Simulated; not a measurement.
SiMeF3 (CH₃F₃Si). Charge 0, multiplicity 1. Geometry PBE0-D4/def2-SVP, basis def2-TZVP.

```
run  HOMO (eV)  LUMO (eV)
  A     -10.12       0.39
  B      -8.96      -0.09
  C     -13.35       2.91
  D      -9.33       0.65
  E      -8.89       0.00
  F     -10.53       0.76
```

LC-ωPBE has ω = 0.4 bohr⁻¹. HSE06 is defined as in plane-wave codes, on full-range PBE exchange.

Problem. The runs used HSE06, LC-ωPBE, PBE, PBE0, r2SCAN, revPBE. Estimate which is which.

Solution. A HSE06 (range-separated); B PBE (0 % exact exchange); C LC-ωPBE (range-separated); D r2SCAN (0 % exact exchange); E revPBE (0 % exact exchange); F PBE0 (25 % exact exchange). Exact exchange lowers occupied and raises empty levels; among semilocal functionals meta-GGAs tend to open the gap a little, and such runs are hard to tell apart. The gap grows from 8.87 eV (PBE) to 16.26 eV (LC-ωPBE).

Cost: 6 timed runs behind this (inputs of 8 atoms) took 0.9 to 1.7 s of wall time each (median 1.2 s), on 2 threads of AMD EPYC 9R45. The hosts were shared, so the times are rough. The program was a development build.
